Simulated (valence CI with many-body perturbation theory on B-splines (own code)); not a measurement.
Hyperfine factors and g values of Db33+

Computed by valence CI with perturbative core correlation (CI+MBPT): four valence electrons over a frozen Dirac-Fock core [Xe] 4f14, radial functions for each j: 9 s, 9 p, 10 d, 8 f, 5 g, 3 h, 1 i, with the one-electron correlation potential Σ1, the two-electron term Σ2, the three-electron term Σ3, Breit, model QED; selected CI, second order for the rest (own B-spline code, finite nucleus).

The last digits are not significant, and no measured levels were compared; by estimate large intervals hold to a few tenths of a per cent, small ones and those within an open d or f shell to about a per cent. The list stops below the first excitations out of the core. Only levels of the ground parity were solved; by the run's estimate the other parity begins above the list, which can be wrong where configurations are misplaced.

A/g_I is the dipole constant over the nuclear g factor μ/I (μ in nuclear magnetons, uniformly magnetised nucleus), B/Q the quadrupole constant per barn. Both hold the static response of the core; the bare values leave it out. Large factors of s and p1/2 electrons are usually good to 5 to 10 %; those of open d and f shells near neutrality can be off by tens of per cent, and small factors of p3/2, d and f electrons come from cancelling terms and can be off by a factor of two or in sign, in half-filled shells by more. B is blank for J = 1/2, where it vanishes, and for nearly pure S terms. Energies count from the lowest level. Levels with J = 0 are left out.

Levels are named by their leading jj configuration (3d3/2^4 stands for four electrons in 3d with j = 3/2), which in mixed levels can hold well under half, so a name can repeat and another be missing. Letters in brackets count levels of one name in rising energy.

| Level | E (eV) | g | A/g_I (MHz) | A/g_I bare | B/Q (MHz/b) | B/Q bare |
| --- | --- | --- | --- | --- | --- | --- |
| (5d3/2^3 5d5/2) J=1 | 23.67 | 1.498 | -6830 | -2980 | 4740 | 4170 |
| (5d3/2^3 5d5/2) J=4 | 27.42 | 1.061 | 14600 | 15900 | -1010 | -1770 |
| (5d3/2^3 5d5/2) J=2 | 28.11 | 1.189 | 8520 | 10600 | 19700 | 18000 |
| (5d3/2^3 5d5/2) J=3 | 28.99 | 1.107 | 12700 | 14300 | 15200 | 13700 |
| (5d3/2^2 5d5/2^2) J=2 [a] | 49.90 | 1.324 | 45.5 | 2490 | 9780 | 9010 |
| (5d3/2^2 5d5/2^2) J=4 [a] | 51.04 | 1.143 | 10700 | 12500 | -8950 | -8710 |
| (5d3/2^2 5d5/2^2) J=3 [a] | 51.32 | 1.194 | 7600 | 9560 | 2840 | 2520 |
| (5d3/2^2 5d5/2^2) J=5 | 52.70 | 1.087 | 12900 | 14200 | 14100 | 12600 |
| (5d3/2^2 5d5/2^2) J=6 | 53.82 | 1.072 | 13900 | 15200 | 18000 | 16100 |
| (5d3/2^2 5d5/2^2) J=1 | 53.84 | 1.051 | 16000 | 17400 | 3110 | 2710 |
| (5d3/2^2 5d5/2^2) J=3 [b] | 54.72 | 1.056 | 15300 | 16700 | 3070 | 2780 |
| (5d3/2^2 5d5/2^2) J=4 [b] | 55.20 | 1.036 | 15300 | 16400 | -2870 | -2320 |
| (5d3/2^2 5d5/2^2) J=2 [b] | 55.47 | 1.073 | 13800 | 15100 | 9120 | 8310 |
| (5d3/2^2 5d5/2^2) J=2 [c] | 59.03 | 0.972 | 19400 | 20200 | -3560 | -3440 |
| (5d3/2^2 5d5/2^2) J=4 [c] | 60.36 | 1.179 | 8880 | 10900 | 27800 | 25300 |
| (5d3/2^2 5d5/2^2) J=2 [d] | 63.87 | 1.096 | 13400 | 15000 | -11600 | -10400 |
| (5d3/2 5d5/2^3) J=4 [a] | 77.38 | 1.182 | 8020 | 9850 | -18500 | -17100 |
| (5d3/2 5d5/2^3) J=3 [a] | 77.61 | 1.225 | 5000 | 6890 | 3310 | 3360 |
| (5d3/2 5d5/2^3) J=1 [a] | 79.01 | 1.043 | 12700 | 13200 | 5970 | 5150 |
| (5d3/2 5d5/2^3) J=5 | 79.71 | 1.140 | 10500 | 12200 | -11600 | -10800 |
| (5d3/2 5d5/2^3) J=6 | 80.05 | 1.089 | 12700 | 14000 | 23500 | 21900 |
| (5d3/2 5d5/2^3) J=2 [a] | 81.71 | 1.061 | 14800 | 16200 | 12800 | 11200 |
| (5d3/2 5d5/2^3) J=3 [b] | 82.35 | 1.089 | 12800 | 14200 | 4430 | 4600 |
| (5d3/2 5d5/2^3) J=1 [b] | 86.14 | 1.397 | -1090 | 2410 | -11700 | -10500 |
| (5d3/2 5d5/2^3) J=3 [c] | 86.35 | 1.061 | 14300 | 15400 | 22500 | 20100 |
| (5d3/2 5d5/2^3) J=4 [b] | 86.71 | 1.055 | 14500 | 15600 | 22700 | 21100 |
| (5d3/2 5d5/2^3) J=2 [b] | 87.46 | 1.122 | 11500 | 13100 | -30400 | -27600 |
| (5d5/2^4) J=4 | 106.68 | 1.173 | 8130 | 9840 | -18800 | -16800 |
| (5d5/2^4) J=2 | 109.15 | 1.138 | 8880 | 10100 | 13900 | 12500 |

Time and hardware: the run behind this needed 2.5 min of wall time on one thread of Arm Neoverse V1. The host was shared with other jobs, which can slow a run.
